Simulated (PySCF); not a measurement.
Predicted microwave data (PBE0/pcSseg-1 in PySCF (dipole) on a GFN2-xTB geometry, gas phase) for one isomer of C4H11NO3Si:

- Rotational constants: A = 2777, B = 659.7, C = 560.4 MHz
- Dipole components: |μa| = 3.08 D, |μb| = 0.38 D, |μc| = 0.67 D
- Inertial defect: -46.23 u·Å²
- κ: -0.91

Question: Which structure is it? (One computed conformer of each.)
A. `[CH3:1][NH:2][Si@@H:3]([OH:4])[O:5][C@@H:6]([CH3:7])[CH:8]=[O:9]` with C1–N2–Si3–O4 179°, N2–Si3–O4–H 121°, N2–Si3–O5–C6 -52°, Si3–O5–C6–C7 166°, O5–C6–C8–O9 10°
B. `[CH3:1][N:2]([CH3:3])[SiH2:4][O:5][CH2:6][C:7](=[O:8])[OH:9]` with C1–N2–Si4–O5 162°, N2–Si4–O5–C6 159°, Si4–O5–C6–C7 -73°, O5–C6–C7–O8 9°, C6–C7–O9–H 180°
C. `[CH3:1][CH:2]([CH3:3])[NH:4][Si:5]([OH:6])([OH:7])[CH:8]=[O:9]` with C1–C2–N4–Si5 -88°, C2–N4–Si5–O6 -172°, N4–Si5–O6–H -76°, N4–Si5–O7–H -70°, N4–Si5–C8–O9 76°
D. `[CH3:1][O:2][Si@@H:3]([NH2:4])[O:5][C@@H:6]([CH3:7])[CH:8]=[O:9]` with C1–O2–Si3–N4 59°, O2–Si3–N4–H -71° and 153°, O2–Si3–O5–C6 37°, Si3–O5–C6–C7 112°, O5–C6–C8–O9 -166°
E. `[CH3:1][N:2]([CH3:3])[Si@H:4]([OH:5])[O:6][CH2:7][CH:8]=[O:9]` with C1–N2–Si4–O5 160°, N2–Si4–O5–H -45°, N2–Si4–O6–C7 171°, Si4–O6–C7–C8 -168°, O6–C7–C8–O9 -178°
F. `[CH3:1][NH:2][Si@@H:3]([OH:4])[O:5][C@H:6]([CH3:7])[CH:8]=[O:9]` with C1–N2–Si3–O4 42°, N2–Si3–O4–H 180°, N2–Si3–O5–C6 151°, Si3–O5–C6–C7 161°, O5–C6–C8–O9 -8°

Answer: E. It is CN(C)[Si@H](O)OCC=O, a near-prolate asymmetric top, point group C1. The candidates at the same level (rigid rotor, commonest isotopes):

```tsv
SMILES	A (MHz)	B (MHz)	C (MHz)	μa (D)	μb (D)	μc (D)	Δ (u·Å²)	point group	rotor
CN(C)[SiH2]OCC(=O)O	3341	666.7	621.2	1.50	0.26	0.20	-95.79	C1	near-prolate asymmetric top
CO[Si@@H](N)O[C@@H](C)C=O	2211	732.1	669.7	4.22	1.14	0.93	-164.22	C1	near-prolate asymmetric top
CC(C)N[Si](O)(O)C=O	1806	939.3	762.1	2.20	1.36	0.42	-154.78	C1	asymmetric top
CN(C)[Si@H](O)OCC=O	2777	659.7	560.4	3.08	0.38	0.67	-46.23	C1	near-prolate asymmetric top
CN[Si@@H](O)O[C@H](C)C=O	2563	853.0	695.3	3.02	1.58	0.30	-62.82	C1	asymmetric top
CN[Si@@H](O)O[C@@H](C)C=O	1774	1091	793.4	0.87	3.30	1.61	-111.00	C1	asymmetric top
```

`CN[Si@@H](O)O[C@H](C)C=O` has B 29 % too high; `CC(C)N[Si](O)(O)C=O` has B 42 % too high; `CO[Si@@H](N)O[C@@H](C)C=O` has A 20 % too low; `CN[Si@@H](O)O[C@@H](C)C=O` has B 65 % too high; `CN(C)[SiH2]OCC(=O)O` has A 20 % too high. No structure here is proved a minimum.

Timing: 6 timed runs behind this (PBE0/pcSseg-1 NMR shielding; inputs of 20 atoms) needed 47 s to 1.7 min of wall time each (median 83 s), on one thread of Arm Neoverse N1 or Arm Neoverse V1. The hosts were shared with other jobs.
